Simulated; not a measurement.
Results of a calculation; reference values are marked as such.
Question: All-electron atom: Bh3+ in [Rn] 5f14 6d4 (the NIST ground configuration). Level of theory: Dirac Kohn-Sham, BLYP, spin-unpolarised, spherical densities, point nucleus; open shells are shared between the two j in proportion to 2j + 1 (a radial shooting solver on a logarithmic mesh with Libxc functionals). Some entries of the table are withheld. Estimate them.

orbital,occ.,eigenvalue (Ry),<r> (bohr),r(max) (bohr)
1s1/2,2,-12510.05,0.01063,0.005883
2s1/2,2,-2487.958,(1),0.03760
2p1/2,2,-2407.109,0.03450,0.02535
2p3/2,4,-1788.076,0.04706,0.03652
3s1/2,2,-658.6249,0.1153,0.1077
3p1/2,2,-622.5929,0.1073,0.09868
3p3/2,4,-474.4171,0.1297,0.1205
3d3/2,4,-422.3153,0.1108,(2)
3d5/2,6,-395.6922,0.1171,(3)
4s1/2,2,-184.1943,(4),0.2386
4p1/2,2,-167.4227,0.2445,0.2337
4p3/2,4,-125.9984,0.2860,0.2740
4d3/2,4,-101.0265,0.2781,0.2601
4d5/2,6,-94.05668,0.2894,0.2707
4f5/2,6,-61.18906,0.2696,0.2230
4f7/2,8,-59.18004,0.2749,0.2275
5s1/2,2,-46.74229,0.4959,0.4791
5p1/2,2,-39.58276,(5),0.4864
5p3/2,4,-28.18429,(6),0.5641
5d3/2,4,-18.08442,0.6345,0.5883
5d5/2,6,-16.44180,0.6614,0.6112
6s1/2,2,-9.26201,1.051,0.9750
6p1/2,2,-6.91852,1.143,1.039
5f5/2,6,-4.87488,0.8205,(7)
6p3/2,4,-4.85349,1.388,1.244
5f7/2,8,-4.57414,0.8423,(8)
6d3/2,1.6,-2.35353,1.855,1.557
6d5/2,2.4,-2.19767,1.960,1.644

Answer: 
(1) 2s1/2 <r> (bohr): 0.04373
(2) 3d3/2 r(max) (bohr): 0.09142
(3) 3d5/2 r(max) (bohr): 0.09685
(4) 4s1/2 <r> (bohr): 0.2480
(5) 5p1/2 <r> (bohr): 0.5076
(6) 5p3/2 <r> (bohr): 0.5920
(7) 5f5/2 r(max) (bohr): 0.6806
(8) 5f7/2 r(max) (bohr): 0.6947

Run time: the run behind this needed 0.18 s (wall time) on one thread (processor not recorded).
